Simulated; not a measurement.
`[SiH3][GaH][CH]=S` + `[SiH3]S` → `[SiH3][S][GaH][SiH3]` + `C=S` at 298.15 K and 1 bar (ligand exchange at a Ga–C bond).

Calculated with an electronic-structure code (gas phase, PBE0-D4/def2-TZVP geometries, no zero-point term in ΔE). CCSD(T)/CBS is the MP2 limit (def2-TZVPP, def2-QZVPP) plus CCSD(T) − MP2 in def2-TZVPP, frozen cores. This one scheme is used for every species. For Ga outer-core shells are correlated without core-valence functions, which leaves a few kJ/mol of doubt a bond. Scalar relativity is left out up to krypton. Each species was taken in one conformer, which may not be the lowest. Close contacts that the SMILES don't draw, and that count in the energies: S···Ga 2.59 Å in `[SiH3][GaH][CH]=S`.

```tsv
species	CCSD(T)/CBS energy (Eh)	H − E (kJ/mol)	S (J/(mol·K))
`[SiH3][GaH][CH]=S`	-2651.80881	145.9	368.6
`[SiH3]S`	-689.27336	102.7	272.7
`[SiH3][S][GaH][SiH3]`	-2904.12965	180.4	413.0
`C=S`	-436.98974	75.3	230.7
```

H − E and S are ideal-gas, rigid-rotor, harmonic terms from PBE0-D4/def2-TZVP, for one conformer and one mirror image of each species. 1 Eh = 2625.50 kJ/mol, R = 8.31446 J/(mol·K).

Problem. By hand: ΔE, ΔH, ΔS and ΔG.

Solution. ΔE = (-2904.12965) + (-436.98974) − (-2651.80881) − (-689.27336) = -0.03722 Eh = -97.7 kJ/mol. Δ(H − E) = 180.4 + 75.3 − 145.9 − 102.7 = 7.1, so ΔH = -90.6 kJ/mol. ΔS = 413.0 + 230.7 − 368.6 − 272.7 = 2.4 J/(mol·K). ΔG = -90.6 − 298.15 × (2.4)/1000 = -91.3 kJ/mol.

Problem. By hand: the equilibrium constant, and the temperature at which ΔG would vanish if ΔH and ΔS stayed fixed.

Solution. log₁₀ K = −ΔG/(RT ln 10) = 16.0. ΔH and −TΔS have one sign here, so there is no such temperature. One of them is within its doubt of zero, so this could turn.

The number of gas molecules stays the same, so ΔS is small and ΔH decides. A doubt of 5 kJ/mol in ΔE shifts log₁₀ K by 0.9 here. Other conformers and mirror images would add mixing entropy, several J/(mol·K) or more a flexible species. Modes under 60 cm⁻¹, often nearly free rotors, make the harmonic entropy too high. These are equilibria of isolated gas molecules and say nothing of rates. Largest T1 diagnostic: 0.018 (customary marks: 0.02 for closed shells, 0.045 for open ones).

Wall times of runs on species here (4 to 11 atoms): PBE0-D4/def2-TZVPP single point (4 runs), 0.6 to 3.7 s each on 2 to 4 threads; CCSD(T)/def2-QZVPP single point, 19 s on 2 threads; MP2/def2-QZVPP single point (3 runs), 5.5 to 24 s each on 2 to 4 threads; PBE0-D4/def2-TZVP relaxation (4 runs), 3.9 to 79 s each on 2 to 4 threads; CCSD(T)/def2-TZVPP single point (4 runs), 1.8 s to 2.6 min each on 2 to 4 threads; PBE0-D4/def2-TZVP vibrational analysis (4 runs), 12 s to 2.5 min each on 2 to 4 threads. They ran on various Arm Neoverse and Intel Xeon processors (where recorded). Some hosts were shared, and the program was a development build.
